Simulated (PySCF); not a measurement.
Isomers of C5H8F2OSi.

All values: PBE0/pcSseg-1 (PySCF) at GFN2-xTB geometries, gas phase, one conformer each.

Problem. Rank by dipole moment, lowest first.
A. `[F:1][CH:2]([F:3])[O:4][C@@H:5]1[CH:6]=[CH:7][CH2:8][SiH2:9]1` with F1–C2–O4–C5 175°, C2–O4–C5–C6 -161°, O4–C5–C6–C7 -129°, C6–C7–C8–Si9 8°, C7–C8–Si9–C5 -10°, O4–C5–Si9–C8 128°
B. `[CH3:1][Si@@H:2]1[CH:3]=[CH:4][O:5][C@H:6]1[CH:7]([F:8])[F:9]` with O5–C6–C7–F8 -169°
C. `[CH2:1]=[C:2]([SiH3:3])/[CH:4]=[CH:5]/[O:6][CH:7]([F:8])[F:9]` with C1–C2–C4–C5 -179°, C4–C5–O6–C7 -11°, C5–O6–C7–F8 -167°
D. `[F:1][CH2:2][C@@H:3]1[CH:4]=[CH:5][Si@@H:6]([CH2:7][F:8])[O:9]1` with F1–C2–C3–C4 -66°, C5–Si6–C7–F8 -93°
E. `[CH3:1][O:2][Si@H:3]1[CH2:4][C:5]([CH2:6][F:7])=[C:8]1[F:9]` with C1–O2–Si3–C4 -176°, C4–C5–C6–F7 -33°

Solution. D (0.76 D), B (1.91 D), C (2.45 D), E (2.67 D), A (3.24 D).

Problem. Rank by the lowest IAO charge on any atom, highest value first.
A. `[F:1][CH:2]([F:3])[O:4][C@@H:5]1[CH:6]=[CH:7][CH2:8][SiH2:9]1` with F1–C2–O4–C5 175°, C2–O4–C5–C6 -161°, O4–C5–C6–C7 -129°, C6–C7–C8–Si9 8°, C7–C8–Si9–C5 -10°, O4–C5–Si9–C8 128°
B. `[F:1][CH2:2][C@@H:3]1[CH:4]=[CH:5][Si@@H:6]([CH2:7][F:8])[O:9]1` with F1–C2–C3–C4 -66°, C5–Si6–C7–F8 -93°
C. `[CH3:1][Si@@H:2]1[CH:3]=[CH:4][O:5][C@H:6]1[CH:7]([F:8])[F:9]` with O5–C6–C7–F8 -169°
D. `[CH2:1]=[C:2]([SiH3:3])/[CH:4]=[CH:5]/[O:6][CH:7]([F:8])[F:9]` with C1–C2–C4–C5 -179°, C4–C5–O6–C7 -11°, C5–O6–C7–F8 -167°
E. `[CH3:1][O:2][Si@H:3]1[CH2:4][C:5]([CH2:6][F:7])=[C:8]1[F:9]` with C1–O2–Si3–C4 -176°, C4–C5–C6–F7 -33°

Solution. D (-0.313 e), A (-0.554 e), E (-0.623 e), B (-0.650 e), C (-0.724 e).

Problem. Rank by the lowest Hirshfeld charge on any atom, highest value first.
A. `[F:1][CH:2]([F:3])[O:4][C@@H:5]1[CH:6]=[CH:7][CH2:8][SiH2:9]1` with F1–C2–O4–C5 175°, C2–O4–C5–C6 -161°, O4–C5–C6–C7 -129°, C6–C7–C8–Si9 8°, C7–C8–Si9–C5 -10°, O4–C5–Si9–C8 128°
B. `[CH3:1][Si@@H:2]1[CH:3]=[CH:4][O:5][C@H:6]1[CH:7]([F:8])[F:9]` with O5–C6–C7–F8 -169°
C. `[CH2:1]=[C:2]([SiH3:3])/[CH:4]=[CH:5]/[O:6][CH:7]([F:8])[F:9]` with C1–C2–C4–C5 -179°, C4–C5–O6–C7 -11°, C5–O6–C7–F8 -167°
D. `[F:1][CH2:2][C@@H:3]1[CH:4]=[CH:5][Si@@H:6]([CH2:7][F:8])[O:9]1` with F1–C2–C3–C4 -66°, C5–Si6–C7–F8 -93°

Solution. C (-0.112 e), A (-0.161 e), B (-0.212 e), D (-0.228 e).

All values together:

```tsv
SMILES	μ (D)	HOMO (eV)	LUMO (eV)	lowest IAO charge (e)	highest IAO charge (e)	lowest Hirshfeld charge (e)	highest Hirshfeld charge (e)
FC[C@@H]1C=C[Si@@H](CF)O1	0.76	-7.78	-0.56	-0.650 (O)	+1.122 (Si)	-0.228 (O)	+0.419 (Si)
CO[Si@H]1CC(CF)=C1F	2.67	-7.22	-0.21	-0.623 (O)	+1.119 (Si)	-0.219 (O)	+0.423 (Si)
C[Si@@H]1C=CO[C@H]1C(F)F	1.91	-6.89	0.08	-0.724 (C)	+0.886 (Si)	-0.212 (C)	+0.354 (Si)
C=C1[C@@H](CF)[C@H]1O[SiH2]F	2.72	-7.97	-0.56	-0.624 (O)	+1.274 (Si)	-0.212 (O)	+0.476 (Si)
FC(F)O[C@@H]1C=CC[SiH2]1	3.24	-7.57	-0.01	-0.554 (C)	+0.746 (Si)	-0.161 (C)	+0.336 (Si)
C=C([SiH3])/C=C/OC(F)F	2.45	-6.96	-1.11	-0.313 (O)	+0.611 (C)	-0.112 (O)	+0.309 (Si)
```

Conformers: `[F:1][CH2:2][C@@H:3]1[CH:4]=[CH:5][Si@@H:6]([CH2:7][F:8])[O:9]1` with F1–C2–C3–C4 -66°, C5–Si6–C7–F8 -93°; `[CH3:1][O:2][Si@H:3]1[CH2:4][C:5]([CH2:6][F:7])=[C:8]1[F:9]` with C1–O2–Si3–C4 -176°, C4–C5–C6–F7 -33°; `[CH3:1][Si@@H:2]1[CH:3]=[CH:4][O:5][C@H:6]1[CH:7]([F:8])[F:9]` with O5–C6–C7–F8 -169°; `[CH2:1]=[C:2]1[C@@H:3]([CH2:4][F:5])[C@H:6]1[O:7][SiH2:8][F:9]` with C2–C3–C4–F5 -98°, C3–C6–O7–Si8 89°, C6–O7–Si8–F9 -69°; `[F:1][CH:2]([F:3])[O:4][C@@H:5]1[CH:6]=[CH:7][CH2:8][SiH2:9]1` with F1–C2–O4–C5 175°, C2–O4–C5–C6 -161°, O4–C5–C6–C7 -129°, C6–C7–C8–Si9 8°, C7–C8–Si9–C5 -10°, O4–C5–Si9–C8 128°; `[CH2:1]=[C:2]([SiH3:3])/[CH:4]=[CH:5]/[O:6][CH:7]([F:8])[F:9]` with C1–C2–C4–C5 -179°, C4–C5–O6–C7 -11°, C5–O6–C7–F8 -167°.

Timing: 6 timed runs behind this (PBE0/pcSseg-1 NMR shielding; inputs of 17 atoms) took 21 s to 1.7 min of wall time each (median 63 s), on one thread of various AMD EPYC and Arm Neoverse processors (where recorded). Some hosts were shared with other jobs, which can slow a run.
